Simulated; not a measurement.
The same path of CH6GaP (9 atoms, charge 0, multiplicity 1) was run twice with different band settings. Lost on the way: Ga2–P3, Ga2–H7. Made: P3–H7.

Theory: RKS B3LYP-D4/def2-SVP.

Relaxed end points:

```xyz
9
Properties=species:S:1:pos:R:3
C -0.796 1.231 -0.610
Ga 0.583 -0.182 -0.447
P 1.021 -1.186 1.619
H -0.298 2.204 -0.760
H -1.429 1.051 -1.494
H -1.437 1.299 0.281
H 1.519 -0.551 -1.663
H 1.189 -2.505 1.098
H -0.351 -1.360 1.978
```

```xyz
9
Properties=species:S:1:pos:R:3
C -1.146 1.401 -0.812
Ga -0.170 -0.116 -1.819
P 1.053 -1.228 0.803
H -0.435 2.068 -0.289
H -1.731 2.020 -1.517
H -1.845 1.005 -0.052
H 2.431 -1.514 0.580
H 0.659 -2.596 0.891
H 1.184 -1.040 2.215
```

Common settings: movable images 5; climbing image yes; spring 5.0 eV/Å²; optimiser quadratic models (default); start path through a guess of the saddle point; iteration limit 60; end points relaxed.

| run | force threshold |
| --- | --- |
| 1 | 0.05 eV/Å |
| 2 | 0.2 eV/Å |

Problem. What does each run give, and how far can it be trusted?

Solution. Run 1: converged after 18 iterations, highest image 2.303 eV above the first end. Beside the main top the profile has a ripple of under 15 meV (maxima at images 2, 5), which may be a very shallow well or noise. Neighbouring images differ by up to 2.3 eV, so the band resolves the path poorly. A vibrational analysis at the climbing image gives one clearly imaginary mode, 881i cm⁻¹: a first-order saddle point.
Run 2: converged after 17 iterations, highest image 2.304 eV above the first end. The threshold of 0.2 eV/Å is loose, so the images may lie well off the minimum-energy path. The profile has 2 maxima (images 2, 5) with wells between them (image 3): this band takes more than one step, which may be the mechanism or a detour left from its start path. Neighbouring images differ by up to 2.3 eV, so the band resolves the path poorly. Another band between the same ends (5 images) ends at a top of the same energy, where a vibrational analysis finds 1 clearly imaginary mode.
The orbitals stay closed-shell, which can raise the energy where a bond breaks towards radicals; this wasn't checked here.

Wall-clock times: B3LYP-D4/def2-SVP relaxation (2 runs, 9 atoms), 26 to 50 s each; B3LYP-D4/def2-SVP vibrational analysis, 63 s; B3LYP-D4/def2-SVP path search (2 runs, 9 atoms), 2.3 to 2.4 min each. They ran on 2 threads of Intel Xeon Platinum 8488C (Sapphire Rapids). Launch command: `dft run input.yaml --threads 2 --pin off --max-ram 3072MiB --backend cpu --events-out ev --progress --plain --runs-dir out`. Each time covers all that its run computed. The hosts were shared, and the program was a development build.
